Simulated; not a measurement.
Born–Oppenheimer molecular dynamics of CH3AsFNO (8 atoms, charge 0, multiplicity 1). It starts at the highest image of a converged band. Of that band: Neighbouring images differ by up to 1.2 eV, so the band resolves the path poorly. A vibrational analysis at the climbing image gives one clearly imaginary mode, 311i cm⁻¹: a first-order saddle point.

Computed with RKS PBE-D4/def2-SVP.

```json
{
 "ensemble": "NVE (velocity Verlet)",
 "time step": "0.5 fs",
 "steps asked": "200",
 "starting velocities drawn for": "100 K",
 "seed": "4005"
}
```

Frames 0.5 fs apart, positions in Å, forces in eV/Å.

Velocities at 40 fs (Å/ps):

```
N 1.46 1.22 1.91
C 0.09 0.52 0.95
F 0.03 -1.66 -0.22
O -0.43 0.59 0.86
As -0.53 0.05 -0.46
H -8.91 2.10 -7.38
H 18.49 -3.09 8.40
H 14.59 -4.00 -13.98
```

```xyz
8
Properties=species:S:1:pos:R:3:forces:R:3 time_fs=40 energy_less_start_eV=0.015 T=81
N -0.190 0.746 1.273 0.29 -0.09 -1.61
C 0.504 -0.105 0.670 0.07 0.37 -0.07
F 1.159 -1.184 1.135 -0.06 -0.17 0.48
O 0.779 -0.047 -0.674 -0.24 -0.06 -0.05
As -0.624 0.551 -2.226 -0.10 0.11 -0.22
H -0.222 0.613 2.259 -0.06 -0.25 1.48
H 0.805 -0.960 -1.062 0.10 0.12 -0.05
H -1.782 0.206 -1.261 0.01 -0.03 0.04
8
Properties=species:S:1:pos:R:3:forces:R:3 time_fs=40.5 energy_less_start_eV=0.019 T=76
N -0.189 0.746 1.274 0.30 -0.09 -1.75
C 0.504 -0.105 0.671 0.07 0.37 -0.06
F 1.159 -1.185 1.135 -0.07 -0.15 0.48
O 0.779 -0.046 -0.673 -0.24 -0.09 -0.07
As -0.624 0.551 -2.227 0.02 0.15 -0.31
H -0.227 0.614 2.257 -0.07 -0.27 1.60
H 0.815 -0.961 -1.058 0.09 0.16 -0.04
H -1.775 0.204 -1.268 -0.11 -0.07 0.14
8
Properties=species:S:1:pos:R:3:forces:R:3 time_fs=41 energy_less_start_eV=0.018 T=78
N -0.189 0.747 1.274 0.29 -0.09 -1.66
C 0.504 -0.104 0.671 0.08 0.35 -0.04
F 1.159 -1.186 1.135 -0.08 -0.14 0.47
O 0.778 -0.046 -0.673 -0.23 -0.12 -0.08
As -0.625 0.551 -2.227 0.14 0.18 -0.41
H -0.231 0.614 2.259 -0.06 -0.26 1.51
H 0.824 -0.962 -1.054 0.09 0.19 -0.03
H -1.768 0.202 -1.275 -0.22 -0.10 0.23
8
Properties=species:S:1:pos:R:3:forces:R:3 time_fs=41.5 energy_less_start_eV=0.012 T=85
N -0.188 0.748 1.274 0.25 -0.11 -1.37
C 0.504 -0.104 0.671 0.10 0.31 -0.03
F 1.159 -1.187 1.135 -0.09 -0.12 0.46
O 0.778 -0.046 -0.672 -0.22 -0.14 -0.09
As -0.625 0.551 -2.227 0.25 0.21 -0.50
H -0.236 0.614 2.264 -0.04 -0.23 1.22
H 0.834 -0.963 -1.050 0.08 0.21 -0.02
H -1.761 0.200 -1.281 -0.33 -0.14 0.33
8
Properties=species:S:1:pos:R:3:forces:R:3 time_fs=42 energy_less_start_eV=0.006 T=92
N -0.187 0.748 1.274 0.19 -0.12 -0.93
C 0.505 -0.104 0.672 0.13 0.26 -0.02
F 1.159 -1.188 1.135 -0.10 -0.11 0.45
O 0.778 -0.046 -0.672 -0.21 -0.14 -0.09
As -0.625 0.551 -2.227 0.35 0.24 -0.57
H -0.241 0.613 2.273 0.00 -0.18 0.78
H 0.844 -0.963 -1.046 0.08 0.22 -0.02
H -1.756 0.197 -1.286 -0.43 -0.17 0.41
8
Properties=species:S:1:pos:R:3:forces:R:3 time_fs=42.5 energy_less_start_eV=0.003 T=97
N -0.186 0.749 1.274 0.11 -0.14 -0.42
C 0.505 -0.103 0.672 0.16 0.20 -0.01
F 1.159 -1.188 1.136 -0.12 -0.09 0.44
O 0.777 -0.045 -0.671 -0.21 -0.13 -0.10
As -0.625 0.552 -2.228 0.43 0.27 -0.63
H -0.246 0.611 2.283 0.05 -0.12 0.27
H 0.854 -0.962 -1.042 0.08 0.21 -0.02
H -1.751 0.194 -1.290 -0.51 -0.19 0.47
8
Properties=species:S:1:pos:R:3:forces:R:3 time_fs=43 energy_less_start_eV=0.004 T=95
N -0.185 0.749 1.274 0.03 -0.15 0.10
C 0.505 -0.102 0.673 0.20 0.13 -0.01
F 1.159 -1.189 1.136 -0.13 -0.07 0.43
O 0.777 -0.045 -0.671 -0.20 -0.10 -0.10
As -0.626 0.552 -2.228 0.48 0.28 -0.67
H -0.251 0.609 2.294 0.10 -0.07 -0.23
H 0.865 -0.961 -1.038 0.08 0.19 -0.03
H -1.748 0.190 -1.293 -0.56 -0.21 0.51
8
Properties=species:S:1:pos:R:3:forces:R:3 time_fs=43.5 energy_less_start_eV=0.009 T=89
N -0.184 0.750 1.274 -0.05 -0.15 0.56
C 0.505 -0.102 0.673 0.24 0.06 -0.01
F 1.159 -1.190 1.136 -0.14 -0.05 0.42
O 0.777 -0.045 -0.671 -0.19 -0.07 -0.09
As -0.626 0.552 -2.228 0.51 0.29 -0.69
H -0.255 0.608 2.304 0.14 -0.02 -0.67
H 0.875 -0.960 -1.034 0.07 0.15 -0.04
H -1.745 0.186 -1.295 -0.59 -0.23 0.53
8
Properties=species:S:1:pos:R:3:forces:R:3 time_fs=44 energy_less_start_eV=0.016 T=80
N -0.183 0.750 1.274 -0.13 -0.15 0.92
C 0.505 -0.101 0.674 0.28 -0.01 -0.01
F 1.158 -1.191 1.136 -0.15 -0.03 0.40
O 0.776 -0.045 -0.670 -0.18 -0.02 -0.08
As -0.626 0.552 -2.229 0.51 0.30 -0.68
H -0.259 0.606 2.313 0.19 0.03 -1.03
H 0.886 -0.958 -1.030 0.08 0.11 -0.05
H -1.745 0.181 -1.296 -0.58 -0.23 0.53
8
Properties=species:S:1:pos:R:3:forces:R:3 time_fs=44.5 energy_less_start_eV=0.021 T=74
N -0.182 0.750 1.274 -0.19 -0.14 1.18
C 0.506 -0.101 0.674 0.31 -0.07 -0.01
F 1.158 -1.192 1.137 -0.16 -0.01 0.39
O 0.776 -0.045 -0.670 -0.18 0.03 -0.07
As -0.626 0.552 -2.229 0.47 0.29 -0.65
H -0.263 0.604 2.320 0.22 0.06 -1.27
H 0.897 -0.956 -1.027 0.08 0.07 -0.07
H -1.745 0.176 -1.296 -0.55 -0.22 0.50
8
Properties=species:S:1:pos:R:3:forces:R:3 time_fs=45 energy_less_start_eV=0.022 T=72
N -0.181 0.751 1.274 -0.23 -0.14 1.32
C 0.506 -0.100 0.675 0.33 -0.12 -0.01
F 1.158 -1.193 1.137 -0.17 0.01 0.37
O 0.775 -0.045 -0.670 -0.17 0.08 -0.06
As -0.626 0.552 -2.229 0.42 0.27 -0.59
H -0.267 0.602 2.323 0.24 0.08 -1.39
H 0.908 -0.954 -1.023 0.08 0.02 -0.08
H -1.747 0.170 -1.294 -0.49 -0.20 0.44
8
Properties=species:S:1:pos:R:3:forces:R:3 time_fs=45.5 energy_less_start_eV=0.018 T=78
N -0.180 0.751 1.274 -0.25 -0.13 1.33
C 0.506 -0.099 0.675 0.34 -0.15 -0.01
F 1.158 -1.194 1.138 -0.18 0.04 0.36
O 0.775 -0.044 -0.669 -0.17 0.11 -0.05
As -0.627 0.552 -2.230 0.33 0.24 -0.52
H -0.269 0.600 2.323 0.25 0.08 -1.40
H 0.919 -0.952 -1.020 0.08 -0.01 -0.09
H -1.750 0.164 -1.291 -0.41 -0.17 0.37
```

Of the whole run (100 fs, mean temperature of the second half 102 K): The conserved energy stayed within 0.13 meV per atom of its start (net change 0.023 meV per atom), so the integration is sound. A run of 0.1 ps of so small a system gives no equilibrium averages. The orbitals stay closed-shell, which can raise the energy where a bond breaks towards radicals; this wasn't checked here.

Run time: 9.7 min on 2 threads of Arm Neoverse N1, on a shared host.
